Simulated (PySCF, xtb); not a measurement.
C₃H₃F₃, SMILES F[C@H]1[C@H](F)[C@H]1F.

Harmonic wavenumbers (cm⁻¹) from GFN2-xTB run with xtb at its own minimum, in rising order: 188, 273, 282, 313, 466, 601, 850, 915, 926, 994, 1027, 1095, 1126, 1139, 1189, 1227, 1269, 1431, 3049, 3050, 3067.

Task: What does PBE-D3(BJ)/def2-SVP run with PySCF give at its own minimum? (Estimate from the structure and the level; the computed values follow.)

Result: 165, 268, 272, 298, 462, 637, 810, 927, 933, 981, 1049, 1108, 1139, 1147, 1197, 1262, 1313, 1476, 3071, 3075, 3080. Paired by order, the mean absolute difference is 20 cm⁻¹ and the zero-point energies are 35.0 and 35.3 kcal/mol.
